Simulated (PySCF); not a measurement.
The aim was a calculation of FGa, charge +1, doublet, geometry from GFN2-xTB (such geometries of metal compounds can be far from the true shape) (a state made from the parent by changing its charge; the spin is typed, not shown lowest) with M062X/pcseg-1 in PySCF.

Here is a job for PySCF.
```python
from pyscf import gto, scf, dft

mol = gto.M(
    atom='''
Ga   -0.00000000   -0.00000000   -0.41893312
F     0.00000000    0.00000000    1.44299185
''',
    basis='pcseg-1',
    charge=1,
    spin=1,
    verbose=4,
    unit='Bohr',
)

mf = dft.UKS(mol)
mf.xc = 'm062x'
mf.kernel()
```

It wrote (shortened):

```
PySCF version 2.14.0

[INPUT] verbose = 4
[INPUT] num. atoms = 2
[INPUT] num. electrons = 39
[INPUT] charge = 1
[INPUT] spin (= nelec alpha-beta = 2S) = 1
[INPUT] symmetry False subgroup None
[INPUT] Mole.unit = Bohr
[INPUT] Symbol           X                Y                Z      unit          X                Y                Z       unit  Magmom
[INPUT]  1 Ga     0.000000000000   0.000000000000  -0.221689860004 AA    0.000000000000   0.000000000000  -0.418933120000 Bohr   0.0
[INPUT]  2 F      0.000000000000   0.000000000000   0.763598402563 AA    0.000000000000   0.000000000000   1.442991850000 Bohr   0.0

nuclear repulsion = 149.844920979818
number of shells = 6
number of NR pGTOs = 107
number of NR cGTOs = 41
basis = pcseg-1
ecp = {}

******** <class 'pyscf.dft.uks.UKS'> ********
method = UKS
initial guess = minao
damping factor = 0
level_shift factor = 0
DIIS = <class 'pyscf.scf.diis.CDIIS'>
diis_start_cycle = 1
diis_space = 8
diis_damp = 0
SCF conv_tol = 1e-09
SCF conv_tol_grad = None
SCF max_cycles = 50
direct_scf = True
direct_scf_tol = 1e-13
number electrons alpha = 20  beta = 19
XC library pyscf.dft.libxc version 7.1.2
    S. Lehtola, C. Steigemann, M. J. T. Oliveira, and M. A. L. Marques,  SoftwareX 7, 1–5 (2018)
XC functionals = m062x
    Y. Zhao and D. G. Truhlar,  Theor. Chem. Acc. 120, 215 (2008)
    Y. Zhao and D. G. Truhlar,  Theor. Chem. Acc. 120, 215 (2008)
radial grids:
    Treutler-Ahlrichs [JCP 102, 346 (1995); DOI:10.1063/1.469408] (M4) radial grids

becke partition: Becke, JCP 88, 2547 (1988); DOI:10.1063/1.454033
pruning grids: <function nwchem_prune>
grids dens level: 3
symmetrized grids: False
atomic radii adjust function: <function treutler_atomic_radii_adjust>
small_rho_cutoff = 0
Set gradient conv threshold to 3.16228e-05
tot grids = 35168
init E= -2025.94898174056

cycle= 1 E= -2022.32798129624  delta_E= 3.62  |g|= 0.483  |ddm|= 1.93
cycle= 2 E= -2022.35146601043  delta_E= -0.0235  |g|= 0.449  |ddm|= 0.874
cycle= 3 E= -2022.40935098753  delta_E= -0.0579  |g|= 0.0842  |ddm|= 0.343
cycle= 4 E= -2022.41192982614  delta_E= -0.00258  |g|= 0.0112  |ddm|= 0.107
cycle= 5 E= -2022.41211371856  delta_E= -0.000184  |g|= 0.00233  |ddm|= 0.0552
cycle= 6 E= -2022.41212315864  delta_E= -9.44e-06  |g|= 0.000638  |ddm|= 0.0122
cycle= 7 E= -2022.41212376262  delta_E= -6.04e-07  |g|= 0.000216  |ddm|= 0.0027
cycle= 8 E= -2022.41212382321  delta_E= -6.06e-08  |g|= 3.14e-05  |ddm|= 0.000926
cycle= 9 E= -2022.41212382454  delta_E= -1.33e-09  |g|= 4.7e-06  |ddm|= 0.000132
cycle= 10 E= -2022.41212382456  delta_E= -2.46e-11  |g|= 1e-06  |ddm|= 1.56e-05
Extra cycle  E= -2022.41212382457  delta_E= -1.36e-12  |g|= 7.38e-07  |ddm|= 2.1e-06
converged SCF energy = -2022.41212382457  <S^2> = 0.75182128  2S+1 = 2.0018205
```

Task: What went wrong, and how is it mended?

Result: unit='Bohr' was typed over coordinates in ångström. The run ends without an error, but with the wrong result: -2022.41212 Eh against -2024.08927 Eh for the correct input (1052.4 kcal/mol). Signs: nuclear repulsion 149.84 Eh in place of 79.29 Eh; <S^2> 0.75 in place of 0.76. Mend: drop the unit.
```diff
     spin=1,
-    unit='Bohr',
 )
```
